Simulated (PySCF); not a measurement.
## What settings do to a single point of [Pb(OH)3]+

The sound run of [Pb(OH)3]+ (singlet) uses PySCF 2.14.0, RKS r2SCAN, Pb def2-SVP with ECP60, O def2-SVP, H def2-SVP; non-relativistic Hamiltonian with scalar-relativistic core potentials where named; density fitting; no spin-orbit coupling, grid (50, 194), threshold 1e-8 Eh and 55 cycles, at the relaxed geometry:

```xyz
7

Pb    0.0000    0.0000    0.0635
O     2.0217    0.3477    0.0649
H     2.5113   -0.5017    0.0643
O    -1.3119    1.5771    0.0649
H    -0.8211    2.4257    0.0643
O    -0.7098   -1.9247    0.0649
H    -1.6901   -1.9240    0.0643
```

There Pb1 has a Mulliken charge of 1.26 e and the dipole about the centre of mass is 0.01 D. Each run below changes one thing and starts from free metal ions and neutral atoms unless it says otherwise; with 55 cycles, smearing, a level shift and second-order steps follow where DIIS fails, and their cycles count. Energy shifts count from the sound run.

```json
{"change": "all coordinates × 1.05", "outcome": "converged", "cycles": "11", "energy shift (eV)": "0.38", "largest force component (eV/Å)": "1.95", "charge on Pb1 (e)": "1.22", "dipole about the centre of mass (D)": "0.01"}
{"change": "threshold 0.001", "outcome": "converged", "cycles": "5", "energy shift (eV)": "0.0001", "largest force component (eV/Å)": "0.02", "charge on Pb1 (e)": "1.26", "dipole about the centre of mass (D)": "0.02"}
{"change": "grid (10, 14)", "outcome": "converged", "cycles": "11", "energy shift (eV)": "23.59", "largest force component (eV/Å)": "8.52", "charge on Pb1 (e)": "1.23", "dipole about the centre of mass (D)": "0.45"}
{"change": "start from a density of up to 30 smeared cycles (not counted)", "outcome": "converged", "cycles": "9", "energy shift (eV)": "0.0000", "largest force component (eV/Å)": "0.02", "charge on Pb1 (e)": "1.26", "dipole about the centre of mass (D)": "0.01"}
```

(1) How does the run with this change end: spin (2S) set to 12, limit 57 cycles?

Unsound on purpose, so not properties of the compound: grid (10, 14).

Forces carry noise of the integration grid, about 0.01 to 0.03 eV/Å.

No frequency check is given that shows the relaxed geometry to be a minimum.

## Answers

(1) outcome not converged, cycles 57.

Time and hardware: 7 timed runs behind this (inputs of 7 atoms; 1 unconverged or failed) lasted 4.2 s to 2.7 min of wall time each (median 8.8 s), on 2 threads of AMD EPYC 7571. The hosts were shared with other jobs, which can slow a run.
